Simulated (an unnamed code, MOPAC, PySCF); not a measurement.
Molecule: F$_{3}$, charge -1, multiplicity 1. SMILES: [F-].[F].[F]
Geometry: optimised at B3LYP-D3(BJ)/def2-TZVP (unnamed code).

Unscaled harmonic wavenumbers (cm⁻¹) in rising order, each level at the stationary point that it reaches from this structure (no distance between atoms moves by over 0.3 Å); the order of modes can differ between levels, and a negative number is imaginary. B3LYP-D3(BJ)/def2-TZVP (PySCF, at the structure above): 277, 277, 444, 481.

PM6 (MOPAC): -284, 201, 201, 404. Zero-point energy 1.2 against 2.1 kcal/mol; where all levels lie over 400 cm⁻¹, the wavenumbers are on average 0.842 times those of B3LYP-D3(BJ)/def2-TZVP. This level finds the structure a saddle point. The zero-point energy leaves imaginary modes out.

HF/3-21G (unnamed code): 394, 394, 577, 665. Zero-point energy 2.9 against 2.1 kcal/mol; where all levels lie over 400 cm⁻¹, the wavenumbers are on average 1.384 times those of B3LYP-D3(BJ)/def2-TZVP.

HF/6-31G* (unnamed code): -297, 361, 361, 578. Zero-point energy 1.9 against 2.1 kcal/mol; where all levels lie over 400 cm⁻¹, the wavenumbers are on average 1.204 times those of B3LYP-D3(BJ)/def2-TZVP. This level finds the structure a saddle point. The zero-point energy leaves imaginary modes out.

B3LYP/6-31G* (unnamed code): 290, 290, 455, 542. Zero-point energy 2.3 against 2.1 kcal/mol; where all levels lie over 400 cm⁻¹, the wavenumbers are on average 1.129 times those of B3LYP-D3(BJ)/def2-TZVP.
